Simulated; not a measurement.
Values are calculated unless marked as measured or tabulated.
Mt I, 109 electrons, occupied as [Rn] 5f14 6d5 7s2 6f2 (a chosen configuration; the ground configuration is not known).

Level of theory: Dirac Kohn-Sham, PBEsol, spin-unpolarised, spherical densities, point nucleus; open shells fill j = l - 1/2 first (a radial shooting solver on a logarithmic mesh with Libxc functionals).

Energy parts (eV):
total: -1198848.42
kinetic: 1693002.72
electron-nucleus: -3303418.71
Hartree: 429429.98
exchange-correlation: -17862.41

Orbitals (lengths in bohr, moments of r in powers of bohr; <r^-3> diverges for s and p1/2):
orbital  occ.  eigenvalue (eV)   <r^-3>  small-component weight
1s1/2       2        -178895.3        -                1.94e-01
2s1/2       2        -35879.89        -                4.76e-02
2p1/2       2        -34724.82        -                4.77e-02
2p3/2       4        -25392.36    66640                3.66e-02
3s1/2       2        -9537.494        -                1.66e-02
3p1/2       2        -9025.101        -                1.66e-02
3p3/2       4        -6781.652    17870                1.33e-02
3d3/2       4        -6051.392     3232                1.32e-02
3d5/2       6        -5656.890     2203                1.25e-02
4s1/2       2        -2685.634        -                6.42e-03
4p1/2       2        -2446.589        -                6.30e-03
4p3/2       4        -1814.554     5165                5.04e-03
4d3/2       4        -1462.625    909.1                4.81e-03
4d5/2       6        -1358.181    598.0                4.54e-03
4f5/2       6        -895.3239    161.1                4.19e-03
4f7/2       8        -864.9587    146.7                4.08e-03
5s1/2       2        -683.8519        -                2.39e-03
5p1/2       2        -580.7837        -                2.26e-03
5p3/2       4        -403.8802     1436                1.75e-03
5d3/2       4        -259.5334    225.4                1.52e-03
5d5/2       6        -234.2684    144.9                1.41e-03
5f5/2       6         -66.8913    27.12                9.68e-04
5f7/2       8         -61.9743    24.15                9.27e-04
6s1/2       2        -127.2444        -                6.67e-04
6p1/2       2         -92.3559        -                5.70e-04
6p3/2       4         -58.3528    257.1                3.84e-04
6d3/2       4         -20.7449    24.26                2.13e-04
6d5/2       1         -18.1283    14.66                1.87e-04
6f5/2       2          -0.5904  0.01639                3.40e-06
6f7/2       0          -0.5879  0.01526                3.35e-06
7s1/2       2         -19.4301        -                1.16e-04

The highest occupied level is 6f5/2 at -0.590 eV. The density falls to 0.001 e/bohr^3 at r = 4.14 bohr. Summed over all electrons, <r^2> = 305.9 bohr^2, which gives a Langevin (diamagnetic) susceptibility term of -242 x 10^-6 cm^3/mol.

The run behind this needed 0.28 s on one thread (processor not recorded).
